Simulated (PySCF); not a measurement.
Al(H)2(OH)(OH2) (AlH5O2), SMILES O.[OH][AlH2] (of its parts, which are bonded in the computed structure), neutral, multiplicity 1. Atoms are numbered in the order given.

```xyz
8

Al     0.6262    -0.3892    -0.1367
H      1.1987    -1.0882     1.1778
H      1.5962    -0.0014    -1.3348
O     -1.0392    -0.7095    -0.5368
H     -1.3260    -1.0531    -1.3826
O     -0.0444     1.3008     0.6856
H     -0.9848     1.1338     0.4791
H      0.0442     1.3378     1.6472
```
Charge 0, spin multiplicity 1.

Geometry optimised at r2SCAN-D4/def2-TZVP.

Calculation: TDA-PBE0/def2-SVPD (PySCF 2.14.0).

Vertical excitations. Isolated molecule, no solvent.

Computed UV-visible absorptions:
```tsv
state	energy (eV)	λ (nm)	f	main pairs
S1	5.93	209	0.009	HOMO→LUMO 96 %
S2	6.48	191	0.003	HOMO→LUMO+1 94 %
S3	7.30	170	0.102	HOMO−1→LUMO 94 %
S4	7.43	167	0.029	HOMO−2→LUMO 85 %
S5	7.61	163	0.006	HOMO→LUMO+2 87 %
S6	7.71	161	0.031	HOMO−1→LUMO+1 37 %, HOMO→LUMO+3 25 %, HOMO−2→LUMO+1 13 %, HOMO→LUMO+4 8 %
S7	7.81	159	0.117	HOMO→LUMO+3 49 %, HOMO−1→LUMO+1 38 %
S8	7.96	156	0.180	HOMO−2→LUMO+1 37 %, HOMO→LUMO+4 32 %, HOMO→LUMO+3 19 %, HOMO−1→LUMO+1 7 %
S9	8.03	154	0.033	HOMO→LUMO+4 52 %, HOMO−2→LUMO+1 42 %
S10	8.51	146	0.086	HOMO→LUMO+5 94 %
T1	5.67	219	0	HOMO→LUMO 81 %, HOMO→LUMO+1 13 %
T2	6.10	203	0	HOMO→LUMO+1 79 %, HOMO→LUMO 14 %
T3	6.87	180	0	HOMO−1→LUMO 77 %
T4	6.97	178	0	HOMO→LUMO+3 51 %, HOMO→LUMO+2 17 %, HOMO→LUMO+4 9 %, HOMO−1→LUMO 9 %
```
Triplets are in the Tamm–Dancoff approximation.
